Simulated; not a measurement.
Neutral meitnerium, configuration [Rn] 5f14 6d6.5 7s1 7p1.5 (fractional occupations, a model configuration).

All-electron calculation, Dirac Kohn-Sham, LDA (Slater exchange, Perdew-Wang correlation), spin-unpolarised, spherical densities, point nucleus; open shells are shared between the two j in proportion to 2j + 1. Program: a radial shooting solver on a logarithmic mesh with Libxc functionals.

Energy parts (eV):
| part | energy |
|---|---|
| total | -1198545.65 |
| kinetic | 1691883.18 |
| electron-nucleus | -3303475.80 |
| Hartree | 430604.43 |
| exchange-correlation | -17557.46 |

Orbitals (lengths in bohr, moments of r in powers of bohr):
| orbital | occ. | eigenvalue (eV) | <r> |
|---|---|---|---|
| 1s1/2 | 2 | -178809.3 | 0.01027 |
| 2s1/2 | 2 | -35854.80 | 0.04223 |
| 2p1/2 | 2 | -34707.55 | 0.03316 |
| 2p3/2 | 4 | -25380.40 | 0.04606 |
| 3s1/2 | 2 | -9522.633 | 0.1117 |
| 3p1/2 | 2 | -9012.534 | 0.1038 |
| 3p3/2 | 4 | -6770.448 | 0.1268 |
| 3d3/2 | 4 | -6040.661 | 0.1082 |
| 3d5/2 | 6 | -5646.184 | 0.1145 |
| 4s1/2 | 2 | -2673.020 | 0.2400 |
| 4p1/2 | 2 | -2434.914 | 0.2363 |
| 4p3/2 | 4 | -1803.107 | 0.2788 |
| 4d3/2 | 4 | -1451.591 | 0.2705 |
| 4d5/2 | 6 | -1347.170 | 0.2820 |
| 4f5/2 | 6 | -884.5792 | 0.2616 |
| 4f7/2 | 8 | -854.2140 | 0.2670 |
| 5s1/2 | 2 | -672.9389 | 0.4775 |
| 5p1/2 | 2 | -570.1122 | 0.4877 |
| 5p3/2 | 4 | -392.6347 | 0.5732 |
| 5d3/2 | 4 | -248.4729 | 0.6109 |
| 5d5/2 | 6 | -223.1358 | 0.6375 |
| 5f5/2 | 6 | -55.9341 | 0.7682 |
| 5f7/2 | 8 | -51.0111 | 0.7878 |
| 6s1/2 | 2 | -116.4356 | 0.9981 |
| 6p1/2 | 2 | -81.6381 | 1.079 |
| 6p3/2 | 4 | -47.7231 | 1.324 |
| 6d3/2 | 2.6 | -10.8463 | 1.825 |
| 6d5/2 | 3.9 | -8.4592 | 1.976 |
| 7s1/2 | 1 | -10.9726 | 2.576 |
| 7p1/2 | 0.5 | -4.6449 | 3.305 |
| 7p3/2 | 1 | -2.2534 | 4.512 |

The highest occupied level is 7p3/2 at -2.253 eV. Summed over all electrons, <r^2> = 97.91 bohr^2, which gives a Langevin (diamagnetic) susceptibility term of -77.5 x 10^-6 cm^3/mol.

Time and hardware: the run behind this needed 0.27 s of wall time on one thread (processor not recorded).
